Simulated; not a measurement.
The numbers below are computed, except where a source is named.
All-electron atom: Db in [Rn] 5f14 6d3.5 7s1.5 (fractional occupations, a model configuration).

Level of theory: Dirac Kohn-Sham, LDA (Slater exchange, Perdew-Wang correlation), spin-unpolarised, spherical densities, finite nucleus; open shells are shared between the two j in proportion to 2j + 1; Fermi nuclear charge, rms radius 5.96 fm (estimated from 0.836 A^(1/3) + 0.57 fm) (a radial shooting solver on a logarithmic mesh with Libxc functionals).

Energy parts (eV):
part                       energy
total                 -1080294.37
kinetic                1444190.25
electron-nucleus      -2902182.20
Hartree                 393969.92
exchange-correlation    -16272.34

Orbitals (lengths in bohr, moments of r in powers of bohr; r(90%) holds 90 % of the orbital's charge):
orbital  occ.  eigenvalue (eV)      <r>       <r^4>      <r^2>  r(90%)
1s1/2       2        -160960.8  0.01107   9.365e-08  0.0001761  0.0209
2s1/2       2        -31714.44  0.04550  0.00001176   0.002531  0.0729
2p1/2       2        -30803.22  0.03593   6.352e-06   0.001675  0.0622
2p3/2       4        -23239.80  0.04810  0.00001576   0.002826  0.0784
3s1/2       2        -8331.197   0.1196   0.0004192    0.01654   0.177
3p1/2       2        -7895.488   0.1112   0.0003438    0.01458   0.169
3p3/2       4        -6094.189   0.1329   0.0006630    0.02057   0.199
3d3/2       4        -5407.430   0.1136   0.0004049    0.01517   0.177
3d5/2       6        -5075.603   0.1197   0.0004823    0.01671   0.185
4s1/2       2        -2282.236   0.2571    0.008022    0.07488   0.369
4p1/2       2        -2074.499   0.2532    0.007853    0.07323   0.368
4p3/2       4        -1574.706   0.2939     0.01395    0.09817   0.424
4d3/2       4        -1247.799   0.2863     0.01358    0.09441   0.423
4d5/2       6        -1161.929   0.2976     0.01571     0.1018   0.438
4f5/2       6        -730.9665   0.2782     0.01375    0.08965   0.426
4f7/2       8        -706.4360   0.2835     0.01472    0.09296   0.433
5s1/2       2        -546.7430   0.5159      0.1238     0.2980   0.727
5p1/2       2        -457.6117   0.5279      0.1392     0.3134   0.750
5p3/2       4        -321.6742   0.6119      0.2511     0.4206   0.869
5d3/2       4        -191.3741   0.6596      0.3638     0.4941   0.956
5d5/2       6        -171.5774   0.6872      0.4296     0.5363   0.996
5f5/2       6         -24.5050   0.8897       1.736     0.9465    1.39
5f7/2       8         -21.1652   0.9170       2.015      1.009    1.43
6s1/2       2         -82.8688    1.114       2.757      1.387    1.58
6p1/2       2         -54.5319    1.221       4.175      1.677    1.76
6p3/2       4         -31.8549    1.495       9.697      2.522    2.17
6d3/2     1.4          -3.6327    2.433       108.1      7.181    3.90
6d5/2     2.1          -2.5282    2.714       180.1      9.057    4.42
7s1/2     1.5          -6.4410    3.142       200.1      11.22    4.64

The highest occupied level is 6d5/2 at -2.528 eV. The electron density at the nucleus is 1.869e+07 e/bohr^3.

The calculation behind this took 0.34 s on one thread (processor not recorded).
